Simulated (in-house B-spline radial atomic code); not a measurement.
Configurations of Db⁶⁺, with energies counted from [Rn] (5f5/2)6 (5f7/2)7. Level of theory: Dirac-Hartree-Fock, average of each configuration as written, Fermi nucleus of rms radius 5.95995 fm; calculated with a B-spline radial code for spherical atoms. Energies include first-order Breit, QED and recoil terms.

Occupations are held fixed; configurations that lie above the ionisation limit could autoionise.

```csv
configuration,E - E(ref) (eV),highest orbital,its <r> (bohr)
[Rn] (5f5/2)5 (5f7/2)8,3.2544,5f7/2,0.8717
[Rn] (5f5/2)6 (5f7/2)6 (8g7/2)1,92.686,8g7/2,11.71
[Xe] 4f14 (5d3/2)4 (5d5/2)5 (5f5/2)5 (5f7/2)8 6s2 6p6 (8p3/2)1,242.77,8p3/2,4.662
[Xe] 4f14 (5d3/2)4 (5d5/2)5 (5f5/2)6 (5f7/2)7 6s2 6p6 (10d3/2)1,255.71,10d3/2,10.87
[Xe] (4f5/2)5 (4f7/2)8 5d10 (5f5/2)6 (5f7/2)7 6s2 6p6 (9d5/2)1,820.14,9d5/2,8.076
```

(1) Order these further configurations by energy, lowest first.
A. [Xe] 4f14 (5d3/2)4 (5d5/2)5 (5f5/2)6 (5f7/2)7 6s2 6p6 (7p3/2)1
B. [Xe] 4f14 (5d3/2)4 (5d5/2)5 (5f5/2)5 (5f7/2)8 6s2 6p6 (7g9/2)1
C. [Xe] (4f5/2)6 (4f7/2)7 5d10 (5f5/2)5 (5f7/2)8 6s2 6p6 (10g7/2)1
D. [Xe] 4f14 5d10 (5f5/2)5 (5f7/2)8 6s2 (6p1/2)1 (6p3/2)4 (6d3/2)1
E. [Rn] (5f5/2)4 (5f7/2)8 (5g9/2)1

(2) How far above the reference does [Rn] (5f5/2)6 (5f7/2)6 (8p3/2)1 lie?

Results:

(1) D (65.596 eV), E (82.854 eV), A (218.24 eV), B (259.07 eV), C (809.89 eV).

(2) 73.131 eV; its least bound orbital is 8p3/2 with <r> = 4.669 bohr.

Run times: 12 timed runs behind this took 3.3 to 4.8 s of wall time each (median 4 s), on one thread (processor not recorded).
